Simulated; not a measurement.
Values are calculated unless marked as measured or tabulated.
All-electron atom: Cm5+ in [Rn] 5f5.

Level of theory: Dirac Kohn-Sham, PBE, spin-unpolarised, spherical densities, finite nucleus; open shells fill j = l - 1/2 first; Fermi nuclear charge, rms radius 5.8153 fm (a radial shooting solver on a logarithmic mesh with Libxc functionals).

Energy parts (Ry):
total: -62669.4272
kinetic: 78513.4421
electron-nucleus: -162966.0432
Hartree: 22815.2614
exchange-correlation: -1032.0875

Orbitals (lengths in bohr, moments of r in powers of bohr; r(90%) holds 90 % of the orbital's charge):
| orbital | occ. | eigenvalue (Ry) | r(90%) |
|---|---|---|---|
| 1s1/2 | 2 | -9438.716 | 0.0238 |
| 2s1/2 | 2 | -1795.685 | 0.0840 |
| 2p1/2 | 2 | -1736.462 | 0.0724 |
| 2p3/2 | 4 | -1388.161 | 0.0868 |
| 3s1/2 | 2 | -462.9543 | 0.204 |
| 3p1/2 | 2 | -435.4464 | 0.196 |
| 3p3/2 | 4 | -354.3010 | 0.223 |
| 3d3/2 | 4 | -310.5504 | 0.199 |
| 3d5/2 | 6 | -294.4940 | 0.206 |
| 4s1/2 | 2 | -124.2893 | 0.428 |
| 4p1/2 | 2 | -111.6269 | 0.429 |
| 4p3/2 | 4 | -90.01254 | 0.482 |
| 4d3/2 | 4 | -69.83649 | 0.486 |
| 4d5/2 | 6 | -65.91911 | 0.502 |
| 4f5/2 | 6 | -39.36075 | 0.501 |
| 4f7/2 | 8 | -38.30272 | 0.509 |
| 5s1/2 | 2 | -31.64777 | 0.865 |
| 5p1/2 | 2 | -26.54719 | 0.901 |
| 5p3/2 | 4 | -21.14522 | 1.01 |
| 5d3/2 | 4 | -13.61854 | 1.14 |
| 5d5/2 | 6 | -12.80339 | 1.18 |
| 6s1/2 | 2 | -8.07200 | 1.84 |
| 6p1/2 | 2 | -6.46903 | 2.02 |
| 6p3/2 | 4 | -5.44100 | 2.29 |
| 5f5/2 | 5 | -4.63701 | 1.70 |
| 5f7/2 | 0 | -4.51724 | 1.73 |

The highest occupied level is 5f5/2 at -63.090 eV. The density falls to 0.001 e/bohr^3 at r = 3.17 bohr. For comparison, the ionisation energy in NIST's Atomic Spectra Database is 69 eV (theoretical). In exact Kohn-Sham theory the highest level is minus the ionisation energy, but local and semilocal functionals leave it too shallow, through self-interaction and a potential that decays too fast; potentials with the right tail come closer.

Beside tabulated values, note that spin-unpolarised runs miss the spin-polarisation part of the exchange energy of open shells.

Time and hardware: the calculation behind this took 0.23 s (wall time) on one thread (processor not recorded).
